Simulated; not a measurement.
Values are calculated unless marked as measured or tabulated.
Ce4+, 54 electrons, occupied as [Xe]. Level of theory: Dirac Kohn-Sham, BP86, spin-unpolarised, spherical densities, finite nucleus; Fermi nuclear charge, rms radius 4.8771 fm (a radial shooting solver on a logarithmic mesh with Libxc functionals).

Spin-orbit splittings of the eigenvalues, e(l+1/2) - e(l-1/2), with zeta = 2 splitting/(2l+1) and mean radii in bohr:

[
 {"shell": "2p", "occ.": "6", "splitting (eV)": "446.7", "zeta (eV)": "297.8", "<r> j=l-1/2": "0.08794", "<r> j=l+1/2": "0.09415"},
 {"shell": "3p", "occ.": "6", "splitting (eV)": "87.76", "zeta (eV)": "58.51", "<r> j=l-1/2": "0.2681", "<r> j=l+1/2": "0.2802"},
 {"shell": "3d", "occ.": "10", "splitting (eV)": "18.83", "zeta (eV)": "7.533", "<r> j=l-1/2": "0.2514", "<r> j=l+1/2": "0.2552"},
 {"shell": "4p", "occ.": "6", "splitting (eV)": "19.06", "zeta (eV)": "12.71", "<r> j=l-1/2": "0.6533", "<r> j=l+1/2": "0.6800"},
 {"shell": "4d", "occ.": "10", "splitting (eV)": "3.374", "zeta (eV)": "1.350", "<r> j=l-1/2": "0.7316", "<r> j=l+1/2": "0.7409"},
 {"shell": "4f", "occ.": "0", "splitting (eV)": "0.3929", "zeta (eV)": "0.1123", "<r> j=l-1/2": "0.9628", "<r> j=l+1/2": "0.9693"},
 {"shell": "5p", "occ.": "6", "splitting (eV)": "3.245", "zeta (eV)": "2.163", "<r> j=l-1/2": "1.598", "<r> j=l+1/2": "1.661"}
]

Cost: the run behind this took 0.13 s of wall time on one thread (processor not recorded).
